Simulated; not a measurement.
Program: an electronic-structure code. Geometries: PBE0-D4/def2-TZVP. ΔE: electronic, gas phase. CBS: MP2 limit from def2 TZ/QZ plus the TZ coupled-cluster correction, frozen cores. This one scheme is used for every species. Functionals use def2-TZVPP. For Br outer-core shells are correlated without core-valence functions, which leaves a few kJ/mol of doubt a bond. Scalar relativity is left out up to krypton.

Reaction (hydrogenolysis of a B–Br bond): `BrB1CN1` + H₂ → `B1CN1` + HBr

| level | ΔE (kcal/mol) |
| --- | --- |
| PBE-QIDH | 12.0 |
| MP2/CBS(def2) | 14.3 |

(1) What does CCSD(T)/CBS give? (Best estimate.)

Largest T1 diagnostic among the species: 0.013.

Results:

(1) The calculation gave: +11.9 kcal/mol. The listed levels differ from it by 0.1, 2.4 kcal/mol.

The D4 term adds +1.7 kcal/mol with B3LYP and +0.9 kcal/mol with PBE0; it sums over pairs of atoms, weighted by their polarisabilities, and B3LYP, whose exchange is more repulsive, gets the larger term. From BLYP to BHLYP (50 % exact exchange), in def2-TZVPP and without D4, ΔE moves by −0.9 kcal/mol.

B3LYP here is the variant with VWN-RPA as its local correlation; programs differ in this.

CCSD(T)/CBS has its own doubt, a few kJ/mol and more with outer-core shells, so smaller differences from it don't rank the levels.

Wall-clock times of runs on species here (2 to 7 atoms): PBE0-D4/def2-TZVPP single point (4 runs), 0.05 to 2.7 s each; PBE0-D4/def2-TZVP vibrational analysis (4 runs), 0.15 s to 1.7 min each. They ran on 2 threads of various AMD EPYC, Arm Neoverse and Intel Xeon processors (where recorded). Some hosts were shared, and the program was a development build.
